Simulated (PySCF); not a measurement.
Species: Ru(C5H4Me)(CO)2(OH), C₈H₈O₃Ru (singlet state).
Geometry (PBE0-D3(BJ)/def2-SVP, Å), atoms numbered from 1 in this order:
```
atom  x, y, z in Å
Ru1    0.5122   -0.0349   -0.8141
C2    -0.7702    0.0493    1.0614
C3    -2.2570    0.1745    1.1069
C4    -0.0148   -1.1541    1.0967
C5     1.3724   -0.8519    1.1064
C6     1.4948    0.5806    1.0829
C7     0.1872    1.1316    1.0517
H8    -2.5962    1.0867    0.5964
H9    -2.6143    0.2192    2.1485
H10   -2.7356   -0.6861    0.6198
H11   -0.4373   -2.1553    1.0189
H12    2.1876   -1.5717    1.1369
H13    2.4260    1.1448    1.1084
H14   -0.0585    2.1930    1.0543
C15    2.0188    0.1359   -1.8826
O16    2.9823    0.2705   -2.4910
C17   -0.4891    1.0573   -1.9249
O18   -1.1297    1.7674   -2.5596
O19   -0.1224   -1.7233   -1.7310
H20   -0.0938   -1.6194   -2.6868
```

Probes without a nucleus sit at each ring's centroid and 1 Å off its mean plane on both sides; NICS is minus the shielding there, NICSzz its component along the normal. Level: GIAO KT2/pcSseg-1 (def2-TZVP on Ru) (PySCF, non-relativistic apart from core potentials, gas phase) on the PBE0-D3(BJ)/def2-SVP geometry, one conformer. Atoms past krypton carry core potentials. Spin–orbit coupling is left out although an atom past zinc is present.

Ring bond lengths (Å): C2–C4 1.421, C4–C5 1.420, C5–C6 1.438, C6–C7 1.419, C7–C2 1.445.

What do the NICS probes read (ppm)?

| ring | type | NICS(0) | NICS(1), two faces | NICS(1)zz, two faces | rms pucker (Å) | centre to ring atoms, mean (Å) |
| --- | --- | --- | --- | --- | --- | --- |
| C2–C4–C5–C6–C7 | 5-membered carbocycle | -22.2 | -11.1 / -46.1 | -25.4 / -3.9 | 0.00 | 1.22 |

What do they say, and how far can they be read as aromaticity?

- C2–C4–C5–C6–C7: mean NICS(1)zz -14.7 ppm, shielded. C2, C4, C5, C6, C7 have four or more neighbours, and the NICS criterion for π rings isn't applied. The two faces differ by 21.5 ppm, so no symmetry operation interchanges them. NICS(0) lies 6 ppm above the mean NICS(1).

At the second NICS(1) probe listed for ring C2–C4–C5–C6–C7, 1 Å off the ring, how large is the induced field along the normal in 7.05 T applied along it?

NICSzz × B0 = -3.9 ppm × 7.05 T = -27 μT, against the applied field.

What are the shieldings of the ring atoms and their hydrogens in the same run (means over atoms taken as equivalent)?

| atoms | environment | σ isotropic (ppm) | principal values of the symmetric part, first atom (ppm) |
| --- | --- | --- | --- |
| C2 | carbon bonded to 3 C and Ru | 83.5 | 44.8, 55.9, 149.8 |
| C4 (×2) | carbon bonded to 2 C, Ru and H | 84.1 | 23.4, 27.5, 147.2 |
| C5 (×2) | carbon bonded to 2 C, Ru and H | 102.4 | 59.6, 93.2, 157.6 |
| H11 (×2) | hydrogen on carbon | 26.39 | 23.3, 24.1, 31.1 |
| H12 (×2) | hydrogen on carbon | 26.28 | 21.6, 23.4, 33.2 |

How do the values depend on the level or the medium?

```csv
level,"NICS(0), C2–C4–C5–C6–C7","mean NICS(1)zz, C2–C4–C5–C6–C7"
"KT2/pcSseg-1 (def2-TZVP on Ru), gas",-22.2,-14.7
"PBE0/pcSseg-1 (def2-TZVP on Ru), gas",-22.8,-9.2
```

The geometry is the same throughout.

The run took 1.7 min on an Arm Neoverse V2 with one thread, no GPU, shared host with 32 logical CPUs at a one-minute load of 20, and the process peaked at 1.3 GiB of memory. This is the whole shielding run at KT2/pcSseg-1 (def2-TZVP on Ru), SCF included.
